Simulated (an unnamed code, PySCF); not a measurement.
B(H)3(HNMe2) cation (C2H10BN), SMILES B.CNC (of its parts, which are bonded in the computed structure), charge +1, multiplicity 2. Atoms are numbered in the order given.

```xyz
14

B      1.1452     0.3322     0.9033
H      2.1600    -0.4243     0.6683
H      2.0620     0.6013     0.0415
H      1.1197     0.9394     1.9264
C     -0.0271    -1.1384    -0.8497
N     -0.1757    -0.1509     0.2697
C     -1.0207     1.0345    -0.1333
H     -1.0207    -1.4494    -1.1968
H      0.5147    -0.6582    -1.6752
H      0.5315    -2.0130    -0.4922
H     -0.6888    -0.6213     1.0283
H     -1.9993     0.6744    -0.4772
H     -0.5122     1.5674    -0.9468
H     -1.1427     1.6999     0.7303
```
Charge +1, spin multiplicity 2.

The structure is a stationary point at B3LYP-D3(BJ)/def2-SVP. The spin state was assumed, not searched. The isomer is the one that the SMILES or the coordinates give; other isomers of the formula were not compared.

Two levels are set side by side: PBE-D3(BJ)/def2-SVP (unnamed code) and B3LYP-D3(BJ)/def2-SVP (unnamed code). Each level has its own optimised geometry; the coordinates shown are those of the second. Frequencies come from the Hessian of PySCF at each geometry. Differences are taken from unrounded values.

```tsv
quantity	B3LYP-D3(BJ)	PBE-D3(BJ)	PBE-D3(BJ) minus B3LYP-D3(BJ)
mean bond length (Å)	1.226	1.232	0.007
bond B1–N6 (Å)	1.543	1.547	0.004
bond C5–N6 (Å)	1.500	1.502	0.002
bond N6–C7 (Å)	1.510	1.512	0.001
bond B1–H2 (Å)	1.287	1.295	0.008
bond B1–H3 (Å)	1.287	1.295	0.008
bond B1–H4 (Å)	1.190	1.200	0.010
bond C5–H8 (Å)	1.097	1.105	0.008
bond C5–H9 (Å)	1.098	1.106	0.008
bond C5–H10 (Å)	1.098	1.105	0.008
bond N6–H11 (Å)	1.030	1.038	0.008
bond C7–H12 (Å)	1.098	1.106	0.008
bond C7–H13 (Å)	1.097	1.105	0.008
bond C7–H14 (Å)	1.097	1.105	0.008
highest harmonic wavenumber (cm⁻¹)	3414	3333	-81
mean harmonic wavenumber (cm⁻¹)	1504	1468	-36
zero-point energy (kcal/mol)	77.39	75.54	-1.84
```

GGA bonds tend to be longer and softer than those of functionals with exact exchange. Differences between two approximate levels are no errors against the true value.
